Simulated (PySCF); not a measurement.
H$_{3}$HfO$_{3}$, charge +1, triplet, geometry from GFN2-xTB of the parent state (such geometries of metal compounds can be far from the true shape) (the triplet is an excited state: Hf(OH)$_{3}^{+}$ holds d$^{0}$ Hf(IV), whose ground state is a closed-shell singlet) (core potentials on Hf).

Here is a job for PySCF.
```python
from pyscf import gto, scf, dft

mol = gto.M(
    atom='''
Hf    0.02003494   -0.04142502    0.04666408
O     1.50219233   -0.12177492   -1.07532677
H     1.50657928    0.40421577   -1.88523804
O    -0.47977780   -0.81968077    1.65944460
H    -1.34165278   -0.58759156    2.02775851
O    -1.11915871    1.14542333   -0.81548044
H    -0.83348867    1.53423643   -1.65143302
''',
    basis='def2-svp',
    ecp={'Hf': 'def2-svp'},
    charge=1,
    spin=2,
    verbose=4,
)

mf = dft.UKS(mol)
mf.xc = 'lda,vwn'
mf.kernel()
```

What is the computed nuclear repulsion energy (SVWN5/def2-SVP run with PySCF)?

142.3849 Eh

What is the computed total energy (SVWN5/def2-SVP)?

-273.3259 Eh

Give the HOMO energy at the level SVWN5/def2-SVP.

-9.43 eV

What Mulliken (on the basis functions themselves) charges in atom order does SVWN5/def2-SVP give?

Hf1 0.67, O2 -0.15, H3 0.28, O4 -0.14, H5 0.29, O6 -0.22, H7 0.27

Estimate the number of basis functions that SVWN5/def2-SVP returns for this input.

89

Predict the <S^2> from SVWN5/def2-SVP.

2.002

These values belong to the state on which the SCF converged, which isn't shown to be the lowest triplet.
